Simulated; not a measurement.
Results of a calculation; reference values are marked as such.
Neutral seaborgium inside a hard spherical wall (all orbitals vanish at R), configuration held at [Rn] 5f14 6d4 7s2 and not refilled when levels cross. Code: a radial shooting solver on a logarithmic mesh with Libxc functionals. Model: scalar-relativistic Kohn-Sham, PBEsol, spin-polarised, spherical densities, point nucleus; open shells are filled with parallel spins first (spin-orbit coupling, left out, can overturn this in heavy ions). Eigenvalues in eV for spin up, with the zero of energy where the potential of the charges vanishes at infinity; a dash marks a level that is unbound or too diffuse for the functional's potential to be trusted. A positive occupied level is held by the wall or, in an anion where self-interaction has pushed it up, behind a barrier. The pressure on the wall is -dE/dV.

R (bohr)  E (hartree)  kinetic (hartree)    e(6p)    e(5f)   e(7s)   e(6d)  e(7p, empty)  e(7d, empty)  pressure (GPa)
free      -40525.1017          51889.056  -40.708  -29.457  -7.561  -4.388        -1.368             -               0
20        -40525.1017          51889.056  -40.708  -29.457  -7.561  -4.388        -1.368             -        < 0.0001
15        -40525.1017          51889.056  -40.708  -29.457  -7.561  -4.388        -1.364         1.309        < 0.0001
8         -40525.0980          51889.092  -40.508  -29.252  -7.409  -4.213        -0.796         5.094           0.169
6         -40525.0556          51889.392  -39.379  -28.069  -6.455  -3.214         1.324        11.205            3.82
5         -40524.9335          51890.084  -37.479  -26.029  -4.521  -1.436         4.999        19.130            20.7
4         -40524.4493          51892.381  -33.216  -21.283   1.322   3.113        15.196        37.221             135
3         -40522.0701          51902.708  -22.599   -9.082  23.155  16.987        49.463        87.288            1350
2         -40502.2479          51982.406   26.011   38.339  147.78  85.422        213.45        288.94           32200
1.5       -40437.2013          52217.440   148.61   125.76  434.26  246.89        552.88        668.82          276000

Timing: 10 timed runs behind this took 0.39 to 0.5 s of wall time each (median 0.45 s), on one thread (processor not recorded).
